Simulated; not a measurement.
Consider the formal exchange of groups at a B–N bond: `NB[SiH2]N` + `[CH3][AlH2]` → `N[SiH2]B[CH2][AlH2]` + NH₃.

Computed with an electronic-structure code on PBE0-D4/def2-TZVP structures; ΔE is electronic, products minus reactants. CBS: MP2 limit from def2 TZ/QZ plus the TZ coupled-cluster correction, frozen cores. This one scheme is used for every species. Each species was taken in one conformer, which may not be the lowest. Close contacts that the SMILES don't draw, and that count in the energies: H···Al 1.86 Å in `N[SiH2]B[CH2][AlH2]`.

```csv
level,ΔE (eV)
HF/CBS(def2),1.16
MP2/CBS(def2),0.60
```

Question: What does CCSD(T)/CBS give? (An estimate is asked.)

Answer: The calculation gave: +0.62 eV. The listed levels differ from it by 0.54, -0.02 eV.

Largest T1 diagnostic among the species: 0.013.

From PBE to PBE0 (25 % exact exchange), in def2-TZVPP and without D4, ΔE moves by +0.04 eV. The D4 term adds −0.13 eV with B3LYP and −0.07 eV with PBE0; it sums over pairs of atoms, weighted by their polarisabilities, and B3LYP, whose exchange is more repulsive, gets the larger term. In def2-TZVPP, CCSD(T) changes the Hartree–Fock value by −0.51 eV (the triples alone add −0.09 eV) and MP2 changes it by −0.53 eV.

B3LYP here is the variant with VWN-RPA as its local correlation; programs differ in this.

CCSD(T)/CBS has its own doubt, a few kJ/mol and more with outer-core shells, so smaller differences from it don't rank the levels.

Wall times of runs on species here (4 to 14 atoms): PBE0-D4/def2-TZVPP single point (4 runs), 0.46 to 4.6 s each; CCSD(T)/def2-TZVPP single point (4 runs), 1.6 s to 14 min each. They ran on 2 to 4 threads of various AMD EPYC and Arm Neoverse processors (where recorded). Some hosts were shared, so the times are rough. The program was a development build.
